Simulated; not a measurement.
Ne2+, 8 electrons, occupied as [He] 2s1.5 2p4 3s0.5 (fractional occupations, a model configuration). All-electron calculation, Dirac Kohn-Sham, PBE, spin-unpolarised, spherical densities, point nucleus; open shells fill j = l - 1/2 first. Program: a radial shooting solver on a logarithmic mesh with Libxc functionals.

X-ray form factor f0, the Fourier transform of the density (f0(0) = 8):

| sin(theta)/lambda (1/angstrom) | f0 (electrons) |
|---|---|
| 0.05 | 7.850 |
| 0.1 | 7.459 |
| 0.15 | 6.944 |
| 0.2 | 6.395 |
| 0.25 | 5.848 |
| 0.3 | 5.312 |
| 0.4 | 4.308 |
| 0.5 | 3.459 |
| 0.6 | 2.806 |
| 0.8 | 2.011 |
| 1 | 1.631 |
| 1.25 | 1.386 |
| 1.5 | 1.218 |
| 2 | 0.925 |

Cost: the run behind this took 0.1 s of wall time on one thread (processor not recorded).
